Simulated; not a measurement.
Relaxation of GeH3(NH2) (start shape: trigonal monopyramidal, H at the apex). Method: PBE/def2-TZVP, restricted.

Input:
```yaml
crystal:
  periodic: [false, false, false]
  atoms:
    - { symbol: Ge, position_ang: [0.383, 0.6634, -0.2179] }
    - { symbol: H, position_ang: [0.383, 0.6634, 1.3072] }
    - { symbol: H, position_ang: [1.9081, 0.6634, -0.2179] }
    - { symbol: H, position_ang: [-0.3795, 1.9842, -0.2179] }
    - { symbol: N, position_ang: [-0.5815, -1.0072, -0.2179] }
    - { symbol: H, position_ang: [-0.8566, -1.4836, -1.0649] }
    - { symbol: H, position_ang: [-0.8566, -1.4836, 0.6292] }
basis:
  gaussian: { orbitals: def2-TZVP }
hamiltonian:
  xc: pbe
magnetization:
  spin_polarized: false
relax:
  f_tol: 0.004
  max_steps: 150
  escape_saddle: false
```

Output:

```
[...]
relax step   2: F+E_penalty+E_count = -58079.32947104 eV  Δ(F+E_penalty+E_count) = -7.618e-1 eV  max|allowed force component| = 8.922e-1 eV/Å  Δτ_max = 0.1950 Å  (35 SCF iters, accepted)
these checks for a lower state are left out or cut short: starts, cluster_reference, orbital_swaps, neighbouring_geometries, increment
integrals: 0.03 GiB planned
733 factors; their error is unknown
mean field: 0.26 GiB planned
mean field evaluation 32: about -58079.5771 eV, gradient 1.3e-5 eV
mean field -58079.57705600 eV, -2134.3850890568 hartree, gradient 1.2e-5 eV, S^2 0.000000; 0 other end points of the search recorded, 0 dependent functions left out
the calculation of the forces begins
reference -58079.57709082 eV, -2134.3850903362 hartree; 22, 22 occupied and 87, 87 virtual orbitals, 733 factors
relax step   3: F+E_penalty+E_count = -58079.57705600 eV  Δ(F+E_penalty+E_count) = -2.476e-1 eV  max|allowed force component| = 1.050e0 eV/Å  Δτ_max = 0.1999 Å  (34 SCF iters, accepted)
these checks for a lower state are left out or cut short: starts, cluster_reference, orbital_swaps, neighbouring_geometries, increment
integrals: 0.03 GiB planned
733 factors; their error is unknown
mean field: 0.26 GiB planned
mean field -58079.64594147 eV, -2134.3876205510 hartree, gradient 1.5e-5 eV, S^2 0.000000; 0 other end points of the search recorded, 0 dependent functions left out
the calculation of the forces begins
reference -58079.64597560 eV, -2134.3876218052 hartree; 22, 22 occupied and 87, 87 virtual orbitals, 733 factors
relax step   4: F+E_penalty+E_count = -58079.64594147 eV  Δ(F+E_penalty+E_count) = -6.889e-2 eV  max|allowed force component| = 5.739e-1 eV/Å  Δτ_max = 0.1407 Å  (33 SCF iters, accepted)
these checks for a lower state are left out or cut short: starts, cluster_reference, orbital_swaps, neighbouring_geometries, increment
integrals: 0.03 GiB planned
733 factors; their error is unknown
mean field: 0.26 GiB planned
mean field -58079.67817059 eV, -2134.3888049493 hartree, gradient 2.2e-5 eV, S^2 0.000000; 0 other end points of the search recorded, 0 dependent functions left out
the calculation of the forces begins
reference -58079.67820461 eV, -2134.3888061995 hartree; 22, 22 occupied and 87, 87 virtual orbitals, 733 factors
relax step   5: F+E_penalty+E_count = -58079.67817059 eV  Δ(F+E_penalty+E_count) = -3.223e-2 eV  max|allowed force component| = 1.512e-1 eV/Å  Δτ_max = 0.1640 Å  (26 SCF iters, accepted)
these checks for a lower state are left out or cut short: starts, cluster_reference, orbital_swaps, neighbouring_geometries, increment
integrals: 0.03 GiB planned
733 factors; their error is unknown
mean field: 0.26 GiB planned
mean field -58079.66910770 eV, -2134.3884718942 hartree, gradient 2.0e-5 eV, S^2 0.000000; 0 other end points of the search recorded, 0 dependent functions left out
the calculation of the forces begins
reference -58079.66914171 eV, -2134.3884731443 hartree; 22, 22 occupied and 87, 87 virtual orbitals, 733 factors
relax step   6: F+E_penalty+E_count = -58079.66910770 eV  Δ(F+E_penalty+E_count) = +9.063e-3 eV  max|allowed force component| = 2.723e-1 eV/Å  Δτ_max = 0.1456 Å  (26 SCF iters, rejected (line search))
these checks for a lower state are left out or cut short: starts, cluster_reference, orbital_swaps, neighbouring_geometries, increment
integrals: 0.03 GiB planned
733 factors; their error is unknown
mean field: 0.26 GiB planned
mean field -58079.68215919 eV, -2134.3889515276 hartree, gradient 1.5e-5 eV, S^2 0.000000; 0 other end points of the search recorded, 0 dependent functions left out
the calculation of the forces begins
reference -58079.68219319 eV, -2134.3889527772 hartree; 22, 22 occupied and 87, 87 virtual orbitals, 733 factors
relax step   7: F+E_penalty+E_count = -58079.68215919 eV  Δ(F+E_penalty+E_count) = -3.989e-3 eV  max|allowed force component| = 2.529e-2 eV/Å  Δτ_max = 0.0728 Å  (28 SCF iters, accepted)
these checks for a lower state are left out or cut short: starts, cluster_reference, orbital_swaps, neighbouring_geometries, increment
integrals: 0.03 GiB planned
733 factors; their error is unknown
mean field: 0.26 GiB planned
mean field evaluation 64: about -58079.7023 eV, gradient 2.9e-2 eV
mean field -58079.68141760 eV, -2134.3889242748 hartree, gradient 1.5e-5 eV, S^2 0.000000; 0 other end points of the search recorded, 0 dependent functions left out
the calculation of the forces begins
reference -58079.68145149 eV, -2134.3889255202 hartree; 22, 22 occupied and 87, 87 virtual orbitals, 733 factors
relax step   8: F+E_penalty+E_count = -58079.68141760 eV  Δ(F+E_penalty+E_count) = +7.416e-4 eV  max|allowed force component| = 1.057e-1 eV/Å  Δτ_max = 0.0708 Å  (28 SCF iters, rejected (line search))
these checks for a lower state are left out or cut short: starts, cluster_reference, orbital_swaps, neighbouring_geometries, increment
integrals: 0.03 GiB planned
733 factors; their error is unknown
mean field: 0.26 GiB planned
mean field -58079.68288833 eV, -2134.3889783233 hartree, gradient 1.5e-5 eV, S^2 0.000000; 0 other end points of the search recorded, 0 dependent functions left out
the calculation of the forces begins
reference -58079.68292230 eV, -2134.3889795714 hartree; 22, 22 occupied and 87, 87 virtual orbitals, 733 factors
relax step   9: F+E_penalty+E_count = -58079.68288833 eV  Δ(F+E_penalty+E_count) = -7.291e-4 eV  max|allowed force component| = 2.134e-2 eV/Å  Δτ_max = 0.0345 Å  (27 SCF iters, accepted)
these checks for a lower state are left out or cut short: starts, cluster_reference, orbital_swaps, neighbouring_geometries, increment
integrals: 0.03 GiB planned
733 factors; their error is unknown
mean field: 0.26 GiB planned
mean field -58079.68321794 eV, -2134.3889904361 hartree, gradient 1.6e-5 eV, S^2 0.000000; 0 other end points of the search recorded, 0 dependent functions left out
the calculation of the forces begins
reference -58079.68325191 eV, -2134.3889916843 hartree; 22, 22 occupied and 87, 87 virtual orbitals, 733 factors
relax step  10: F+E_penalty+E_count = -58079.68321794 eV  Δ(F+E_penalty+E_count) = -3.296e-4 eV  max|allowed force component| = 1.235e-2 eV/Å  Δτ_max = 0.0322 Å  (27 SCF iters, accepted)
these checks for a lower state are left out or cut short: starts, cluster_reference, orbital_swaps, neighbouring_geometries, increment
integrals: 0.03 GiB planned
733 factors; their error is unknown
mean field: 0.26 GiB planned
mean field -58079.68328055 eV, -2134.3889927368 hartree, gradient 1.6e-5 eV, S^2 0.000000; 0 other end points of the search recorded, 0 dependent functions left out
the calculation of the forces begins
reference -58079.68331451 eV, -2134.3889939849 hartree; 22, 22 occupied and 87, 87 virtual orbitals, 733 factors
relax step  11: F+E_penalty+E_count = -58079.68328055 eV  Δ(F+E_penalty+E_count) = -6.261e-5 eV  max|allowed force component| = 1.006e-2 eV/Å  Δτ_max = 0.0199 Å  (28 SCF iters, accepted)
these checks for a lower state are left out or cut short: starts, cluster_reference, orbital_swaps, neighbouring_geometries, increment
integrals: 0.03 GiB planned
733 factors; their error is unknown
mean field: 0.26 GiB planned
mean field evaluation 96: about -58079.6833 eV, gradient 1.6e-5 eV
mean field -58079.68330201 eV, -2134.3889935256 hartree, gradient 1.6e-5 eV, S^2 0.000000; 0 other end points of the search recorded, 0 dependent functions left out
the calculation of the forces begins
reference -58079.68333598 eV, -2134.3889947738 hartree; 22, 22 occupied and 87, 87 virtual orbitals, 733 factors
relax step  12: F+E_penalty+E_count = -58079.68330201 eV  Δ(F+E_penalty+E_count) = -2.146e-5 eV  max|allowed force component| = 3.296e-3 eV/Å  Δτ_max = 0.0060 Å  (30 SCF iters, accepted)
integrals: 0.03 GiB planned
733 factors; their error is unknown
mean field: 0.26 GiB planned
mean field -58079.68330201 eV, -2134.3889935256 hartree, gradient 4.7e-5 eV, S^2 0.000000; 1 other end points of the search recorded, 0 dependent functions left out
the calculation of the forces begins
reference -58079.68333598 eV, -2134.3889947738 hartree; 22, 22 occupied and 87, 87 virtual orbitals, 733 factors
Total energy: -58079.68333598 eV, -2134.3889947738 hartree
Atom 0 at     0.363954     0.579449     0.145771 Å, force    -0.001912    -0.000471    -0.000596 eV/Å
Atom 1 at     0.578742     0.740734     1.668111 Å, force     0.000300     0.000034     0.000595 eV/Å
Atom 2 at     1.711058     0.604621    -0.612080 Å, force     0.000367    -0.000499    -0.000354 eV/Å
Atom 3 at    -0.523383     1.755509    -0.365018 Å, force     0.000396     0.000167    -0.000030 eV/Å
Atom 4 at    -0.356814    -1.123427    -0.109952 Å, force    -0.002447    -0.000151    -0.001401 eV/Å
Atom 5 at    -0.522450    -1.322611    -1.098270 Å, force     0.000776     0.001146     0.003296 eV/Å
Atom 6 at    -1.251207    -1.234275     0.371337 Å, force     0.002520    -0.000225    -0.001510 eV/Å
Dipole moment:    -0.216485     0.045031    -0.110152 e Å
```

Vibrations at the relaxed geometry, end of the output:

```
the calculation of the forces begins
reference -58079.68330735 eV, -2134.3889937218 hartree; 22, 22 occupied and 87, 87 virtual orbitals, 733 factors
Total energy: -58079.68334457 eV, -2134.3889950895 hartree
Atom 0 at     0.363955     0.579449     0.145771 Å, force    -0.002042    -0.000468    -0.000667 eV/Å
Atom 1 at     0.578742     0.740734     1.668111 Å, force     0.000281     0.000022     0.000645 eV/Å
Atom 2 at     1.711058     0.604621    -0.612080 Å, force     0.000420    -0.000498    -0.000402 eV/Å
Atom 3 at    -0.523383     1.755509    -0.365018 Å, force     0.000456     0.000186     0.000007 eV/Å
Atom 4 at    -0.356814    -1.123427    -0.109952 Å, force    -0.002432    -0.000123    -0.001380 eV/Å
Atom 5 at    -0.522450    -1.322611    -1.098270 Å, force     0.000787     0.001117     0.003300 eV/Å
Atom 6 at    -1.251207    -1.234275     0.371337 Å, force     0.002530    -0.000236    -0.001504 eV/Å
Dipole moment:    -0.216485     0.045032    -0.110152 e Å
Vibrations: 178.96 538.37 553.88 613.18 701.30 821.99 849.15 855.53 933.53 1537.00 2024.26 2094.19 2104.49 3420.16 3509.26 cm⁻¹, zero-point energy 1.285423 eV
```

Outcome: the intended bonds are there, in a shape that is tetrahedral; minimum. Bonds are judged by distance (1.2 times the sum of covalent radii, 1.32 for bridging hydrogen, 1.5 where pieces are held stiffly; atoms across a flat four-ring of two O, N, S or halogen bridges, and doubly bridged s-block atoms, are not joined).
